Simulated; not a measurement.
Program: an electronic-structure code.

The input (input.yaml):

```yaml
crystal:
  periodic: [false, false, false]
  atoms:
    - { symbol: Si, position_ang: [-0.4343, -0.6671, 0.3556] }
    - { symbol: "N", position_ang: [1.3269, 0.5005, 0.1263] }
    - { symbol: H, position_ang: [-1.5712, -1.5386, -0.0222] }
    - { symbol: H, position_ang: [0.3263, -1.443, 1.3288] }
    - { symbol: "N", position_ang: [-1.3237, 0.799, 0.5388] }
    - { symbol: H, position_ang: [1.1876, -0.1509, -1.0346] }
    - { symbol: O, position_ang: [0.3601, -0.9946, -1.5237] }
    - { symbol: H, position_ang: [1.3044, 1.5003, -0.0046] }
    - { symbol: H, position_ang: [2.1722, 0.2346, 0.6068] }
    - { symbol: H, position_ang: [-0.8767, 1.6183, 0.9167] }
    - { symbol: H, position_ang: [-2.2654, 0.7196, 0.8823] }
    - { symbol: H, position_ang: [-0.2062, -0.578, -2.1701] }
magnetization:
  spin_polarized: true
basis:
  gaussian: { orbitals: STO-3G }
hamiltonian:
  xc: pbe
  dispersion: d4
md:
  timestep: 0.5
  n_steps: 25
  ensemble: nve
  temperature: 30000.0
  initial_velocities: maxwell_boltzmann
  seed: 51564
```

Run as:

```bash
$ dft run input.yaml --threads 1 --pin off --max-ram 2048MiB --backend cpu --events-out ev --progress --plain --runs-dir out
```

Task: Is this a sound run?

Result: The starting temperature is far beyond what bonds survive. The program accepted the input, but its numbers aren't properties of this system. The run was cut off at its time limit.

```
md step     0: t =     0.00 fs  T = 30000.0 K  F+E_penalty+E_count = -12863.63069060 eV  E_kin = 38.778000 eV  conserved = -12824.85269092 eV  (24 SCF iters)
[... lines left out ...]
Error: SIGTERM received: run cancelled behind 394 evaluations of the mean field
```

The PBE-D4/STO-3G dynamics run behind this (12 atoms in its input) was stopped at its time limit after 90 s of wall time on one thread of Arm Neoverse V2. The host was shared with other jobs. The program was a development build.
